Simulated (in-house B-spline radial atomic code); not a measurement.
The outermost shell (largest non-relativistic mean radius) with and without relativity; Dirac values are averaged over j. Computed with a radial B-spline atomic code at the basis-set limit: non-relativistic Hartree-Fock and Dirac-Hartree-Fock, averages of the configuration (point nuclei without relativity, finite nuclei with it).

```csv
ion,configuration,outermost shell,radius non-relativistic (bohr),radius Dirac (bohr),radius change (%),level non-relativistic (eV),level Dirac (eV),spin-orbit splitting (eV)
Ar,[Ne] 3s2 3p6,3p,1.663,1.6621,-0.049254,-16.082,-16.064,0.20594
Co,[Ar] 3d7 4s2,4s,3.1441,3.1041,-1.2717,-7.309,-7.4214,-
Ni,[Ar] 3d8 4s2,?,?,?,?,?,?,?
Cu,[Ar] 3d10 4s1,4s,3.3311,3.2615,-2.0901,-6.490,-6.6606,-
Ga,[Ar] 3d10 4s2 4p1,4p,3.4243,3.4226,-0.04723,-5.674,-5.6364,0.098205
Sr,[Kr] 5s2,5s,4.633,4.564,-1.4887,-4.856,-4.9324,-
Zr,[Kr] 4d2 5s2,5s,4.0777,3.9791,-2.4201,-5.676,-5.859,-
Nb,[Kr] 4d4 5s1,?,?,?,?,?,?,?
Rh,[Kr] 4d8 5s1,5s,3.7952,3.6068,-4.9635,-5.803,-6.2079,-
Xe,[Kr] 4d10 5s2 5p6,5p,2.338,2.3148,-0.99172,-12.444,-12.446,1.4359
Hf,[Xe] 4f14 5d2 6s2,6s,4.0684,3.6939,-9.2054,-5.725,-6.5223,-
W,[Xe] 4f14 5d4 6s2,6s,3.7981,3.3946,-10.624,-6.196,-7.2568,-
Po,[Xe] 4f14 5d10 6s2 6p4,?,?,?,?,?,?,?
Mc,[Rn] 5f14 6d10 7s2 7p3,7p,3.4238,3.241,-5.3389,-7.304,-7.9545,6.2674
```

Q: Fill in the row of Ni.

A: outermost shell: 4s; radius non-relativistic (bohr): 3.0551; radius Dirac (bohr): 3.0121; radius change (%): -1.4085; level non-relativistic (eV): -7.531; level Dirac (eV): -7.6608.

Q: Fill in the row of Nb.

A: outermost shell: 5s; radius non-relativistic (bohr): 4.2068; radius Dirac (bohr): 4.0509; radius change (%): -3.7068; level non-relativistic (eV): -5.306; level Dirac (eV): -5.5929.

Q: Fill in the row of Po.

A: outermost shell: 6p; radius non-relativistic (bohr): 2.895; radius Dirac (bohr): 2.8132; radius change (%): -2.8241; level non-relativistic (eV): -9.053; level Dirac (eV): -9.1358; spin-orbit splitting (eV): 2.7598.

Run times: 28 timed runs behind this took 0.06 to 2.9 s of wall time each (median 0.59 s), on one thread (processor not recorded).
